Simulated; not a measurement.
Reactions of C2H3Cl2In, SMILES `C=[CH][In]([Cl])[Cl]`.

Program: an electronic-structure code. Geometries: PBE0-D4/def2-TZVP. ΔE: electronic, gas phase. CBS: MP2 limit from def2 TZ/QZ plus the TZ coupled-cluster correction, frozen cores. This one scheme is used for every species. Functionals use def2-TZVPP. Elements past krypton have def2 core potentials. For Ge, In, Se, Sn outer-core shells are correlated without core-valence functions, which leaves a few kJ/mol of doubt a bond. Scalar relativity is left out up to krypton. Each species was taken in one conformer, which may not be the lowest.

```json
{"reaction": "`C=[CH][In]([Cl])[Cl]` + `CS[CH2][SnH3]` → `C[S][In]([Cl])[Cl]` + `C=C[CH2][SnH3]`", "ωB97X-V (eV)": "-1.05", "r2SCAN-D4 (eV)": "-1.15", "CCSD(T)/CBS(def2) (eV)": "-1.07"}
{"reaction": "`C=[CH][In]([Cl])[Cl]` + `[SiH3][SiH2]Cl` → `[SiH3][In]([Cl])[Cl]` + `C=C[SiH2]Cl`", "ωB97X-V (eV)": "-0.59", "r2SCAN-D4 (eV)": "-0.63", "CCSD(T)/CBS(def2) (eV)": "-0.60"}
{"reaction": "`C=[CH][In]([Cl])[Cl]` + `[GeH3][SeH]` → `C=C[Se][GeH3]` + `[Cl][InH][Cl]`", "ωB97X-V (eV)": "0.30", "r2SCAN-D4 (eV)": "0.26", "CCSD(T)/CBS(def2) (eV)": "0.34"}
{"reaction": "`C=[CH][In]([Cl])[Cl]` + CH₃NH₂ → `C[NH][In]([Cl])[Cl]` + `C=C`", "ωB97X-V (eV)": "-0.12", "r2SCAN-D4 (eV)": "-0.11", "CCSD(T)/CBS(def2) (eV)": "-0.15"}
{"reaction": "`C=[CH][In]([Cl])[Cl]` + `[NH2][GeH3]` → `C=C[NH][GeH3]` + `[Cl][InH][Cl]`", "ωB97X-V (eV)": "0.20", "r2SCAN-D4 (eV)": "0.17", "CCSD(T)/CBS(def2) (eV)": "0.34"}
{"reaction": "`C=[CH][In]([Cl])[Cl]` + `O=C=NBF` → `C=[CH][In]([F])[Cl]` + `O=C=NBCl`", "ωB97X-V (eV)": "1.16", "r2SCAN-D4 (eV)": "1.15", "CCSD(T)/CBS(def2) (eV)": "1.17"}
```

Largest T1 diagnostic: 0.016, for `O=C=NBF`.

Wall times of runs on species here (4 to 12 atoms): PBE0-D4/def2-TZVPP single point (18 runs), 0.5 to 4.4 s each on 2 to 4 threads; CCSD(T)/def2-TZVPP single point (18 runs), 2.7 s to 4.5 min each on 2 to 4 threads, plus one NVIDIA H100 GPU for one of the runs. They ran on various AMD EPYC and Arm Neoverse processors (where recorded). Some hosts and some GPUs were shared, so the times are rough. The program was a development build.
